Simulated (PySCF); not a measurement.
Ga(H)2(Me)(OH2) (CH₇GaO), SMILES O.[CH3][GaH2] (of its parts, which are bonded in the computed structure), neutral, multiplicity 1. Atoms are numbered in the order given.

```xyz
10

Ga     0.4567     0.1237     0.0000
H      1.1959    -0.2500     1.3528
H      1.1959    -0.2500    -1.3528
C     -0.9266     1.5308     0.0000
H     -1.5683     1.4709    -0.8937
H     -1.5683     1.4709     0.8937
H     -0.4542     2.5279     0.0000
O     -0.7853    -1.6915     0.0000
H     -0.5590    -2.2295    -0.7710
H     -0.5590    -2.2295     0.7710
```
Charge 0, spin multiplicity 1.

The structure is a stationary point at ωB97X-D3(BJ)/def2-SVP.

All values below come from HF/def2-TZVPD (PySCF).

The molecule is in vacuum.

The total energy comes out as -2040.09819 hartree, the point group is Cs and the highest occupied level is -10.27 eV. The lowest empty level is 1.07 eV, the orbital gap comes out as 11.34 eV and the dipole moment comes out as 0.752 e·Å. The quadrupole, principal values (traceless, Buckingham form, about the centre of nuclear charge) is -9.28, -4.07, 13.34 D·Å. The mean static polarisability comes out as 50.6 bohr³ (7.50 Å³) and the polarisability, principal values is 45.7, 49.9, 56.1 bohr³.
